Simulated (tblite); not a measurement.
C₈H₆ClN.
Numbering: `[CH:1]#[C:2][C@@H:3]1[C@@H:4]2[CH2:5][C@@:6]1([Cl:7])[C@@H:8]2[C:9]#[N:10]` (hydrogens: H11 on C1; H12 on C3; H13 on C4; H14, H15 on C5; H16 on C8)

Method: GFN2-xTB as coded in tblite; computed harmonic values from a numerical Hessian at the method's own geometry, unscaled. Against measured fundamentals such values can be off by several per cent, at times by over 20.

Harmonic wavenumbers (cm⁻¹): 94.6, 102.7, 111.1, 182.2, 249.3, 275.8, 371.8, 404.1, 427.4, 483.6, 517.4, 546.6, 619.2, 662.2, 668.0, 846.2, 850.2, 902.5, 945.5, 961.1, 984.9, 1021.9, 1052.0, 1061.6, 1084.8, 1111.1, 1116.9, 1165.9, 1174.1, 1189.2, 1193.8, 1311.2, 1327.9, 1491.9, 2284.9, 2400.1, 2961.6, 2964.7, 3019.4, 3040.6, 3046.8, 3399.5.

A = 1488, B = 1022, C = 805.1 MHz; mass 151.019 u (most abundant isotopes); point group C1, symmetry number 1.

Problem. Zero-point energy?

Solution. Half the sum of the wavenumbers: 24813 cm⁻¹ = 70.94 kcal/mol.

Problem. Entropy at 273.15 K, 1 bar (ideal gas, RRHO, classical rotation)?

Solution. Translation 40.54, rotation 29.69, vibration 20.82: S = 91.0 cal/(mol K).

Problem. And Cp and H(273.15 K) − H(0)?

Solution. Cp = 33.43 cal/(mol K), of which vibrations give 25.48 (their classical limit is 42 R = 83.5); H(273.15 K) − H(0) = 5.43 kcal/mol without the zero-point energy, 3.26 from vibrations.

Problem. Which modes carry the vibrational entropy at 273.15 K?

Solution. 94.6 cm⁻¹: 3.39; 102.7 cm⁻¹: 3.23; 111.1 cm⁻¹: 3.08; 182.2 cm⁻¹: 2.14; 249.3 cm⁻¹: 1.58; 275.8 cm⁻¹: 1.41 cal/(mol K); the other 36 give 5.97 together.

Problem. How do the functions run with temperature in this model?

Solution. 
| T (K) | S (cal/(mol K)) | Cp (cal/(mol K)) | H − H(0) (kcal/mol) | G − H(0) (kcal/mol) | ln q(vib) |
| --- | --- | --- | --- | --- | --- |
| 50 | 58.1 | 11.4 | 0.45 | -2.46 | 0.17 |
| 100 | 67.6 | 16.3 | 1.15 | -5.61 | 0.92 |
| 298.15 | 94.1 | 35.9 | 6.30 | -21.75 | 5.02 |
| 373.15 | 102.9 | 42.9 | 9.26 | -29.14 | 6.71 |
| 500 | 116.9 | 52.5 | 15.35 | -43.09 | 9.61 |
| 750 | 140.7 | 64.7 | 30.14 | -75.39 | 15.20 |
| 1000 | 160.4 | 72.2 | 47.31 | -113.10 | 20.38 |

q(vib) and H(0) count from the zero-point level.

Problem. Blend soft modes into free rotors: weight 1/[1 + (100 cm⁻¹/ν̃)⁴] for the oscillator and the rest for a rotor with moment μB/(μ + B), μ = h/(8π²ν), B = 10⁻⁴⁴ kg m². What vibrational entropy results?

Solution. 20.13 cal/(mol K) in place of 20.82, which changes −T·S at 273.15 K by +0.19 kcal/mol.

Hindered rotation and anharmonicity are outside this model. The structure is chiral; the term R ln 2 for an equal mix with its mirror image is left out.

Cost: a run of the GFN2-xTB harmonic vibrations calculation behind this (16 atoms in its input) took 1.3 s of wall time on one thread of Intel Xeon, with a peak memory of 0.18 GiB. The host was shared with other jobs, which can slow a run.
